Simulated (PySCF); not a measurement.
The aim was a calculation of C$_{2}$H$_{5}$S, doublet, geometry from GFN2-xTB with CCSD/3-21G in PySCF.

Input for PySCF:
```python
from pyscf import gto, scf, cc

mol = gto.Mole()
mol.atom = '''
    C     1.48255365    0.65932309   -0.01655837
    C    -0.03154429    0.78395239    0.00248490
    S    -0.84471660   -0.82371473    0.00823708
    H    -0.37104627    1.31200621    0.89543533
    H    -0.39297317    1.31674827   -0.87896880
    H     1.93395512    1.64948226   -0.01949031
    H     1.83064329    0.11841436    0.86042594
    H     1.80883038    0.12313177   -0.90475459
'''
mol.basis = '3-21g'
mol.spin = 1
mol.verbose = 4
mol.build()

mf = scf.UHF(mol)
mf.kernel()

mycc = cc.CCSD(mf, frozen=14)
mycc.kernel()
print('E(CCSD) = %.10f' % mycc.e_tot)
```

Output, abridged:

```
PySCF version 2.14.0

[INPUT] verbose = 4
[INPUT] num. atoms = 8
[INPUT] num. electrons = 33
[INPUT] charge = 0
[INPUT] spin (= nelec alpha-beta = 2S) = 1
[INPUT] symmetry False subgroup None
[INPUT] Mole.unit = angstrom
[INPUT] Symbol           X                Y                Z      unit          X                Y                Z       unit  Magmom
[INPUT]  1 C      1.482553650000   0.659323090000  -0.016558370000 AA    2.801620363474   1.245940067702  -0.031290784369 Bohr   0.0
[INPUT]  2 C     -0.031544290000   0.783952390000   0.002484900000 AA   -0.059610068894   1.481455311798   0.004695780447 Bohr   0.0
[INPUT]  3 S     -0.844716600000  -0.823714730000   0.008237080000 AA   -1.596283026874  -1.556595244470   0.015565825266 Bohr   0.0
[INPUT]  4 H     -0.371046270000   1.312006210000   0.895435330000 AA   -0.701175829841   2.479332410629   1.692127535960 Bohr   0.0
[INPUT]  5 H     -0.392973170000   1.316748270000  -0.878968800000 AA   -0.742611665602   2.488293605295  -1.661010304038 Bohr   0.0
[INPUT]  6 H      1.933955120000   1.649482260000  -0.019490310000 AA    3.654645514000   3.117069718729  -0.036831347983 Bohr   0.0
[INPUT]  7 H      1.830643290000   0.118414360000   0.860425940000 AA    3.459414449873   0.223770709616   1.625969377071 Bohr   0.0
[INPUT]  8 H      1.808830380000   0.123131770000  -0.904754590000 AA    3.418194023993   0.232685322533  -1.709738385043 Bohr   0.0

nuclear repulsion = 98.6266288562805
number of shells = 27
number of NR pGTOs = 72
number of NR cGTOs = 41
basis = 3-21g
ecp = {}

******** <class 'pyscf.scf.uhf.UHF'> ********
method = UHF
initial guess = minao
damping factor = 0
level_shift factor = 0
DIIS = <class 'pyscf.scf.diis.CDIIS'>
diis_start_cycle = 1
diis_space = 8
diis_damp = 0
SCF conv_tol = 1e-09
SCF conv_tol_grad = None
SCF max_cycles = 50
direct_scf = True
direct_scf_tol = 1e-13
number electrons alpha = 17  beta = 16
Set gradient conv threshold to 3.16228e-05
init E= -473.653636497069

cycle= 1 E= -473.697616846221  delta_E= -0.044  |g|= 0.248  |ddm|= 1.77
cycle= 2 E= -473.749301689509  delta_E= -0.0517  |g|= 0.134  |ddm|= 0.498
cycle= 3 E= -473.759967951364  delta_E= -0.0107  |g|= 0.0305  |ddm|= 0.167
cycle= 4 E= -473.761813034747  delta_E= -0.00185  |g|= 0.0089  |ddm|= 0.0722
cycle= 5 E= -473.761984980125  delta_E= -0.000172  |g|= 0.00314  |ddm|= 0.02
cycle= 6 E= -473.762003160883  delta_E= -1.82e-05  |g|= 0.00137  |ddm|= 0.00817
cycle= 7 E= -473.762007600587  delta_E= -4.44e-06  |g|= 0.000705  |ddm|= 0.00536
cycle= 8 E= -473.762009315458  delta_E= -1.71e-06  |g|= 0.000258  |ddm|= 0.00463
cycle= 9 E= -473.762009531579  delta_E= -2.16e-07  |g|= 8.44e-05  |ddm|= 0.00186
cycle= 10 E= -473.762009546285  delta_E= -1.47e-08  |g|= 4.34e-05  |ddm|= 0.000294
cycle= 11 E= -473.762009550087  delta_E= -3.8e-09  |g|= 2.06e-05  |ddm|= 0.00014
cycle= 12 E= -473.762009551017  delta_E= -9.3e-10  |g|= 4.81e-06  |ddm|= 8.94e-05
Extra cycle  E= -473.762009551047  delta_E= -2.97e-11  |g|= 2.72e-06  |ddm|= 9.33e-06
converged SCF energy = -473.762009551047  <S^2> = 0.75363137  2S+1 = 2.0036281

******** <class 'pyscf.cc.uccsd.UCCSD'> ********
CC2 = 0
CCSD nocc = (np.int64(3), np.int64(2)), nmo = (27, 27)
frozen orbitals 14
max_cycle = 50
direct = 0
conv_tol = 1e-07
conv_tol_normt = 1e-06
diis_space = 6
diis_start_cycle = 0
diis_start_energy_diff = 1e+09
Init t2, MP2 energy = -0.0214012159350447
Init E_corr(UCCSD) = -0.0214012159369163
cycle = 1  E_corr(UCCSD) = -0.0246739993692265  dE = -0.00327278343  norm(t1,t2) = 0.022451
cycle = 2  E_corr(UCCSD) = -0.0254685124696907  dE = -0.0007945131  norm(t1,t2) = 0.00709529
cycle = 3  E_corr(UCCSD) = -0.0258039999422856  dE = -0.000335487473  norm(t1,t2) = 0.00274591
cycle = 4  E_corr(UCCSD) = -0.0258004240404569  dE = 3.57590183e-06  norm(t1,t2) = 0.000615648
cycle = 5  E_corr(UCCSD) = -0.0257997748430405  dE = 6.49197416e-07  norm(t1,t2) = 0.000244886
cycle = 6  E_corr(UCCSD) = -0.0258017113240296  dE = -1.93648099e-06  norm(t1,t2) = 8.19094e-05
cycle = 7  E_corr(UCCSD) = -0.0258016233494681  dE = 8.79745615e-08  norm(t1,t2) = 2.03784e-05
cycle = 8  E_corr(UCCSD) = -0.025801568084026  dE = 5.52654422e-08  norm(t1,t2) = 6.12774e-06
cycle = 9  E_corr(UCCSD) = -0.0258015885358486  dE = -2.04518226e-08  norm(t1,t2) = 1.67847e-06
cycle = 10  E_corr(UCCSD) = -0.0258015864882515  dE = 2.04759709e-09  norm(t1,t2) = 4.49623e-07
UCCSD converged
E(UCCSD) = -473.787811137535  E_corr = -0.0258015864882515
E(CCSD) = -473.7878111375
```

Task: Diagnose this run.

Result: frozen counts orbitals, but it was given the number of core electrons (14), so most valence orbitals were frozen too and only 3 alpha and 2 beta electrons were correlated. The run ends without an error, but with the wrong result: -473.78781 Eh against -474.02472 Eh for the correct input (148.7 kcal/mol). Mend: give the number of core orbitals, or none as in the mended run.
```diff
-mycc = cc.CCSD(mf, frozen=14)
+mycc = cc.CCSD(mf)
 mycc.kernel()
```
